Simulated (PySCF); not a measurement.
def2 core potentials replace the inner electrons of Sn.

B3LYP has the VWN-RPA correlation part, as in Gaussian. Excitations are Tamm–Dancoff values on a coarser integration grid. The basis has no diffuse functions, so Rydberg states are missing or too high.

Cartesian coordinates (Å):
```xyz
52

Sn     2.0505    -0.0801    -0.3091
Sn    -0.7923     1.6138    -0.3905
Sn    -0.8377    -1.6912    -0.2322
O      0.1480    -0.0900    -1.0834
O      1.0245     1.4809     0.7880
H      1.4866     2.2525     1.1368
O      2.3848     1.4201    -1.8611
O      0.4366     2.5588    -1.9313
C      1.5954     2.2801    -2.3239
H      1.9762     2.8792    -3.1755
O     -1.6349     0.0232     0.8370
H     -1.4182     0.0585     1.7780
O     -2.3037     1.0398    -1.8428
O     -2.3410    -1.2122    -1.7220
C     -2.6986    -0.1011    -2.1827
H     -3.4657    -0.1320    -2.9818
O      0.9816    -1.4884     0.9401
H      1.4263    -2.2404     1.3492
O      0.3571    -2.8264    -1.6692
O      2.3376    -1.7433    -1.6968
C      1.5267    -2.6241    -2.0764
H      1.8968    -3.3201    -2.8561
C      4.0621    -0.0727     0.4316
C      4.3536     1.2349     1.1500
C      4.3205    -1.3135     1.2710
H      4.6392    -0.1247    -0.5060
H      5.4111     1.2623     1.4600
H      3.7493     1.3467     2.0648
H      4.1857     2.1099     0.5033
H      3.7159    -1.3213     2.1924
H      4.1269    -2.2411     0.7105
H      5.3779    -1.3404     1.5817
C     -1.8073     3.3587     0.3531
C     -1.5892     4.5520    -0.5632
C     -3.2731     3.0194     0.5786
H     -1.3068     3.5277     1.3222
H     -2.0855     5.4363    -0.1306
H     -2.0245     4.3838    -1.5597
H     -0.5266     4.7963    -0.6999
H     -3.7867     2.8147    -0.3725
H     -3.4087     2.1448     1.2313
H     -3.7789     3.8764     1.0527
C     -1.7827    -3.3869     0.6859
C     -2.2343    -3.0161     2.0903
C     -2.8906    -3.9333    -0.1993
H     -0.9529    -4.1119     0.7325
H     -2.6598    -3.9020     2.5898
H     -3.0175    -2.2425     2.0765
H     -1.4039    -2.6567     2.7185
H     -3.7091    -3.2098    -0.3260
H     -2.5265    -4.2098    -1.1992
H     -3.3141    -4.8390     0.2652
```
Charge +1, spin multiplicity 1.

Problem. Give the S1 oscillator strength, T1 excitation (TDA) and HOMO at the level B3LYP-D3(BJ)/def2-SVP // PBE0-D3(BJ)/def2-SVP (PySCF).

Solution. 
```
Item                       Result
----------------------  ---------
S1 oscillator strength      0.091
T1 excitation (TDA)       4.89 eV
HOMO                    -10.48 eV
```
